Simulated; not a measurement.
`[F][GeH]([Cl])[O][SiH3]` + `N=C=O` → `O=C=[N][GeH]([F])[Cl]` + silanol at 600 K and 1 bar (ligand exchange at a Ge–O bond).

Calculated with an electronic-structure code (gas phase, PBE0-D4/def2-TZVP geometries, no zero-point term in ΔE). CCSD(T)/CBS adds triple-zeta CCSD(T) − MP2 to the extrapolated MP2 energy (def2 sets, frozen cores). This one scheme is used for every species. For Ge outer-core shells are correlated without core-valence functions, which leaves a few kJ/mol of doubt a bond. Scalar relativity is left out up to krypton. Each species was taken in one conformer, which may not be the lowest.

```csv
species,CCSD(T)/CBS energy (Eh),H − E (kJ/mol),S (J/(mol·K))
`[F][GeH]([Cl])[O][SiH3]`,-3002.48481,174.8,492.5
`N=C=O`,-168.51995,83.3,274.5
`O=C=[N][GeH]([F])[Cl]`,-2804.31074,124.1,455.5
`O[SiH3]`,-366.69042,135.7,307.9
```

H − E and S are ideal-gas, rigid-rotor, harmonic terms from PBE0-D4/def2-TZVP, for one conformer and one mirror image of each species. 1 Eh = 2625.50 kJ/mol, R = 8.31446 J/(mol·K).

Q: By hand: ΔE, ΔH, ΔS and ΔG.

A: ΔE = (-2804.31074) + (-366.69042) − (-3002.48481) − (-168.51995) = 0.00360 Eh = 9.5 kJ/mol. Δ(H − E) = 124.1 + 135.7 − 174.8 − 83.3 = 1.7, so ΔH = 11.2 kJ/mol. ΔS = 455.5 + 307.9 − 492.5 − 274.5 = -3.6 J/(mol·K). ΔG = 11.2 − 600 × (-3.6)/1000 = 13.4 kJ/mol.

Q: By hand: the equilibrium constant, and the temperature at which ΔG would vanish if ΔH and ΔS stayed fixed.

A: log₁₀ K = −ΔG/(RT ln 10) = -1.2. ΔH and −TΔS have one sign here, so there is no such temperature. One of them is within its doubt of zero, so this could turn.

The number of gas molecules stays the same, so ΔS is small and ΔH decides. A doubt of 5 kJ/mol in ΔE shifts log₁₀ K by 0.4 here. Other conformers and mirror images would add mixing entropy, several J/(mol·K) or more a flexible species. Modes under 60 cm⁻¹, often nearly free rotors, make the harmonic entropy too high. These are equilibria of isolated gas molecules and say nothing of rates. Largest T1 diagnostic: 0.018 (customary marks: 0.02 for closed shells, 0.045 for open ones).

Wall times of runs on species here (4 to 9 atoms): PBE0-D4/def2-TZVP relaxation (4 runs), 6 to 65 s each; PBE0-D4/def2-TZVP vibrational analysis (4 runs), 16 s to 3.6 min each. They ran on 2 to 4 threads of Arm Neoverse V1 (where recorded). Some hosts were shared with other jobs. The program was a development build.
